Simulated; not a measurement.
`[F][GaH][O][GeH3]` + `NC(=O)S` → `O=C(S)[NH][GeH3]` + `[OH][GaH][F]`  (ligand exchange at a Ge–O bond)

Isolated molecules relaxed with PBE0-D4/def2-TZVP; ΔE leaves out vibrations. CCSD(T)/CBS adds triple-zeta CCSD(T) − MP2 to the extrapolated MP2 energy (def2 sets, frozen cores). DFT in def2-TZVPP. For Ga, Ge outer-core shells are correlated without core-valence functions, which leaves a few kJ/mol of doubt a bond. Scalar relativity is left out up to krypton. One conformer a species, not always the lowest.

```tsv
level	ΔE (kJ/mol)
BLYP-D4	13.6
B97M-V	16.0
ωB97M-V	11.8
CCSD/def2-SVP	13.3
```

What does CCSD(T)/CBS give? (An estimate is asked.)

Computed: +8.7 kJ/mol. The listed levels differ from it by 4.9, 7.3, 3.1, 4.6 kJ/mol.

Largest T1 diagnostic among the species: 0.015.

At CCSD(T), def2-SVP lies +3.4 kJ/mol from the extrapolated value and def2-TZVPP +0.3 kJ/mol. Leaving LDA and LC-ωPBE aside and taking each functional with its dispersion term where it has one, the values, not all of them listed here, spread over 9.9 kJ/mol, from revPBE-D4 to BHLYP-D4. LDA lies −4.9 kJ/mol from PBE without D4. In def2-TZVPP, CCSD(T) changes the Hartree–Fock value by −14.5 kJ/mol (the triples alone add −1.8 kJ/mol) and MP2 changes it by −16.1 kJ/mol.

CCSD(T)/CBS has its own doubt, a few kJ/mol and more with outer-core shells, so smaller differences from it don't rank the levels.

Wall-clock times of runs on species here (5 to 10 atoms): BLYP-D4/def2-TZVPP single point (4 runs), 0.65 to 4.1 s each; BHLYP-D4/def2-TZVPP single point (4 runs), 1 to 6 s each; B97M-V/def2-TZVPP single point (4 runs), 1.9 to 14 s each; PBE0-D4/def2-TZVP vibrational analysis (4 runs), 39 s to 3.6 min each. They ran on 2 to 4 threads of AMD EPYC 9R45 or Arm Neoverse V2 (where recorded). Some hosts were shared, so the times are rough. The program was a development build.
